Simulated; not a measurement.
Geometry optimisation, RKS PBE-D4/6-31G*.

Input:

```yaml
crystal:
  periodic: [false, false, false]
  atoms:
    - { symbol: B, position_ang: [0.100734, 0.630418, -0.424211] }
    - { symbol: O, position_ang: [-0.144339, -0.016722, 2.099131] }
    - { symbol: H, position_ang: [-1.112008, -0.094654, 1.980894] }
    - { symbol: "N", position_ang: [1.29994, 0.070248, -0.896595] }
    - { symbol: H, position_ang: [1.355058, -0.821294, -1.385711] }
    - { symbol: H, position_ang: [2.21395, 0.467935, -0.693242] }
    - { symbol: C, position_ang: [-1.304328, -0.009214, -0.800777] }
    - { symbol: H, position_ang: [-1.38603, -1.045599, -0.424609] }
    - { symbol: H, position_ang: [-2.16909, 0.557067, -0.412703] }
    - { symbol: H, position_ang: [-1.434903, -0.06826, -1.898283] }
    - { symbol: H, position_ang: [0.197702, 1.704152, 0.10834] }
    - { symbol: H, position_ang: [0.034815, 0.906725, 1.782666] }
basis:
  gaussian: { orbitals: "6-31G*" }
hamiltonian:
  xc: pbe
  dispersion: d4
relax:
  f_tol: 0.03
  max_steps: 50
```

Command:

```bash
$ dft run input.yaml --threads 1 --pin off --max-ram 2048MiB --backend cpu --events-out ev --progress --plain --runs-dir out
```

Task: Where does it end, and by what steps?

Result: The run ended unconverged. The force dipped under the threshold on the way, but the program's further checks kept it going. After 49 steps the energy has fallen by 0.095 eV; H8 moved furthest, 1.14 Å.

```tsv
step	energy less start (eV)	largest force component (eV/Å)	accepted
0	0.0000	0.521	yes
2	-0.0419	0.387	yes
4	-0.0467	0.121	yes
6	-0.0523	0.107	yes
8	-0.0589	0.198	yes
10	-0.0503	0.668	no
12	-0.0730	0.060	yes
14	-0.0737	0.043	yes
16	-0.0751	0.079	yes
18	-0.0759	0.074	yes
20	-0.0768	0.102	yes
22	-0.0776	0.160	yes
24	-0.0784	0.230	yes
26	-0.0798	0.071	yes
28	-0.0804	0.092	yes
30	-0.0815	0.176	no
32	-0.0833	0.080	yes
34	-0.0840	0.176	yes
36	-0.0852	0.021	yes
38	-0.0861	0.088	yes
40	-0.0868	0.105	yes
42	-0.0876	0.053	yes
44	-0.0866	0.103	no
46	-0.0895	0.153	yes
48	-0.0926	0.093	yes
49	-0.0954	0.199	yes
```

```xyz
12
Properties=species:S:1:pos:R:3
B 0.058 0.609 -0.602
O -0.416 0.133 2.393
H -1.086 0.836 2.244
N 1.313 0.009 -0.801
H 1.427 -0.919 -1.209
H 2.198 0.457 -0.573
C -1.291 -0.115 -0.980
H -1.157 -1.055 -1.545
H -1.824 -0.367 -0.044
H -1.965 0.542 -1.558
H 0.073 1.720 -0.108
H 0.323 0.432 1.818
```

Time of the run: 2.1 min on 1 thread of Arm Neoverse V2 (shared host), peak memory 0.14 GiB.
